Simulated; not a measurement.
Basis-set extrapolation for `CO[SiH](N)S` (PBE0-D4/def2-TZVP geometry, frozen core, the Gaussian-basis code of the program). Multiplicity 1, RHF reference.

|  | def2-TZVPP | def2-QZVPP |
| --- | --- | --- |
| HF | -857.927843 | -857.957167 |
| MP2 correlation | -0.924807 | -0.996594 |
| CCSD(T) correlation | -1.012060 | not run |

Energies in hartree. Use E(X) = E(∞) + A·exp(−7.88·√X) for Hartree–Fock and E(X) = E(∞) + B·X^(−2.97) for correlation, with X = 3 and 4, and add CCSD(T) minus MP2 of the smaller set to the MP2 limit.

Problem. What is the CCSD(T) energy at the basis-set limit?

Solution. HF limit: -857.957167 + (-0.029324) × 0.13774 = -857.96121. MP2 limit: -0.996594 + (-0.071787) × 0.74074 = -1.04977. Higher-order term: -1.012060 − (-0.924807) = -0.08725. Total: -859.09823 hartree, 415.7 kJ/mol below CCSD(T)/def2-TZVPP.

Wall-clock times of runs on this molecule (12 atoms): PBE0-D4/def2-TZVPP single point, 1.2 s; PBE0-D4/def2-TZVP vibrational analysis, 72 s. They ran on 4 threads of AMD EPYC 9R45. The hosts were shared with other jobs. The program was a development build.
